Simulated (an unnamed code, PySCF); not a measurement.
Zn(NH2)(SMe) (CH₅NSZn), SMILES C[S][Zn][NH2].

Geometry optimised at ωB97X-D3(BJ)/def2-SVP. The structure was generated by enumeration; whether it is a known compound was not checked. One conformer was computed; it need not be the lowest.

Vertical ionisation energy (IE) and electron affinity (EA) in eV. Rows of orbital energies are one-electron estimates. Where ΔSCF, EOM or ADC give a negative EA the extra electron is unbound and the value depends on the basis.

| level | IE | EA |
|---|---|---|
| −ε(HOMO), −ε(LUMO), M06-2X/def2-TZVP (PySCF) | 7.80 | 0.01 |
| −ε(HOMO), −ε(LUMO), PBE/def2-TZVP (PySCF) | 5.47 | 1.36 |
| ΔSCF, PBE0/def2-SVPD (unnamed code), final states of multiplicity 2 and 2 | 8.71 | -0.68 |
| ΔSCF, PBE/def2-SVPD (unnamed code), final states of multiplicity 2 and 2 | ___ | ___ |

Problem. Fill in the missing entries. (Estimate from the structure and the level; the computed values follow.)

Solution. 
- ΔSCF, PBE/def2-SVPD (unnamed code), final states of multiplicity 2 and 2, IE: 8.36
- ΔSCF, PBE/def2-SVPD (unnamed code), final states of multiplicity 2 and 2, EA: -0.55

Problem. What vertical singlet–triplet gap does ΔSCF give with PBE0/def2-SVPD (unnamed code) and with PBE/def2-SVPD (unnamed code)? (The exact figures need the calculation; the answer reports its results.)

Solution. 4.49 and 4.03 eV (triplet above singlet where positive).
